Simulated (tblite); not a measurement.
Compound: C5H9FN (doublet state).
Structure used (GFN2-xTB), in Å, numbered top down from 1:
```xyz
16
C5H9FN angstrom
C      2.0487    1.0105    0.1165
N      0.8854    0.4043   -0.3956
C      0.7199   -0.9679   -0.1388
C     -0.6713   -1.4126    0.2319
C     -1.7346   -0.6627    0.4748
C     -1.7880    0.8215    0.3675
F     -2.4636    1.3658    1.4389
H      2.4118    0.5678    1.0565
H      1.8653    2.0783    0.2489
H      2.8620    0.9181   -0.6195
H      0.9573   -1.5063   -1.0759
H      1.4147   -1.3611    0.6298
H     -0.7531   -2.4883    0.3202
H     -2.6592   -1.1287    0.7907
H     -0.7709    1.2348    0.3421
H     -2.3319    1.1354   -0.5318
```

Computed values, GFN2-xTB/tblite, gas phase, harmonic and unscaled. Against measured fundamentals such values can be off by several per cent, at times by over 20. One conformer, not necessarily the lowest. Open shells enter through the occupations alone, without spin polarisation, and single modes of such species can be off by tens of per cent. The optimisation stopped once no atom felt more than 0.01 eV/Å.

Lowest wavenumbers of the output (negative numbers stand for imaginary wavenumbers):
```
mode    cm-1
  1     -32.2
  2      40.0
  3      57.2
  4     124.1
  5     196.3
  6     279.7
  7     336.4
  8     406.9
  9     461.0
 10     676.8
 11     712.5
 12     882.9
 13     916.0
 14     928.8
 15     973.5
```

Problem. Is this structure a minimum?

Solution. Not by this Hessian. 1 mode is imaginary beyond 20i (32i cm⁻¹), so at this level the point lies at or near a first-order saddle. The curvature is small, so loose convergence or finite differences may be the whole cause.

Problem. Which atoms move in the imaginary mode?

Solution. 32i: H8 (hydrogen on carbon) 33 %, H10 (hydrogen on carbon) 25 %, C1 (carbon bonded to N and 3 H) 13 %, H9 (hydrogen on carbon) 11 %. These are shares of the mass-weighted motion.

Problem. What is the remedy?

Solution. Step along that mode in both directions, optimise again with tighter thresholds and repeat the frequencies. The zero-point energy of this point (79.9 kcal/mol) counts the 41 real modes alone, and thermal corrections from it aren't those of a minimum.

Time and hardware: the GFN2-xTB harmonic vibrations run behind this (16 atoms in its input) took 0.32 s (wall time) on one thread of Arm Neoverse V2, with a peak memory of 0.18 GiB. The host was shared with other jobs, which can slow a run.
